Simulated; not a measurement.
Removal energies from the actinium ion Ac7+, [Hg] 6p2, by Delta-SCF beside the eigenvalue of the level emptied. Method: non-relativistic Kohn-Sham, PBE, spin-polarised, spherical densities, point nucleus; computed with a radial shooting solver on a logarithmic mesh with Libxc functionals. Open shells are filled with parallel spins first.

[
 {"removed from": "6p", "final configuration": "[Hg] 6p1", "Delta-SCF (eV)": "93.602", "-eigenvalue (eV)": "87.642"},
 {"removed from": "6s", "final configuration": "[Xe] 4f14 5d10 6s1 6p2", "Delta-SCF (eV)": "106.11", "-eigenvalue (eV)": "99.817"},
 {"removed from": "5d", "final configuration": "[Xe] 4f14 5d9 6s2 6p2", "Delta-SCF (eV)": "173.45", "-eigenvalue (eV)": "163.01"},
 {"removed from": "5p", "final configuration": "[Kr] 4d10 4f14 5s2 5p5 5d10 6s2 6p2", "Delta-SCF (eV)": "252.43", "-eigenvalue (eV)": "241.09"}
]

Run times: 5 timed runs behind this needed 0.31 s of wall time each, on one thread (processor not recorded).
